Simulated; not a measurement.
All-electron atom: the seaborgium ion Sg2+ in [Rn] 5f14 6d3 7s1 (the NIST ground configuration).

Calculated with a radial shooting solver on a logarithmic mesh with Libxc functionals: scalar-relativistic Kohn-Sham, exchange-only LDA, spin-unpolarised, spherical densities, finite nucleus; Fermi nuclear charge, rms radius 5.97 fm (estimated from 0.836 A^(1/3) + 0.57 fm).

Energy parts (eV):
| part | energy |
|---|---|
| total | -1099961.30 |
| kinetic | 1393200.02 |
| electron-nucleus | -2874533.90 |
| Hartree | 397241.14 |
| exchange | -15868.55 |

Orbitals (lengths in bohr, moments of r in powers of bohr):
orbital,occ.,eigenvalue (eV),<r^4>
1s,2,-165597.1,8.816e-08
2s,2,-32837.59,0.00001115
2p,6,-25613.04,0.00001217
3s,2,-8667.963,0.0003936
3p,6,-6722.710,0.0005385
3d,10,-5396.010,0.0004273
4s,2,-2401.947,0.007463
4p,6,-1770.686,0.01141
4d,10,-1265.492,0.01391
4f,14,-774.5544,0.01325
5s,2,-595.4453,0.1136
5p,6,-388.3469,0.2007
5d,10,-209.6797,0.3666
5f,14,-46.3827,1.444
6s,2,-107.4917,2.409
6p,6,-57.0979,6.464
6d,3,-19.1383,41.41
7s,1,-20.9450,92.73

The highest occupied level is 6d at -19.138 eV. The electron density at the nucleus is 2.33e+07 e/bohr^3 (large components only).

Cost: the calculation behind this took 0.2 s of wall time on one thread (processor not recorded).
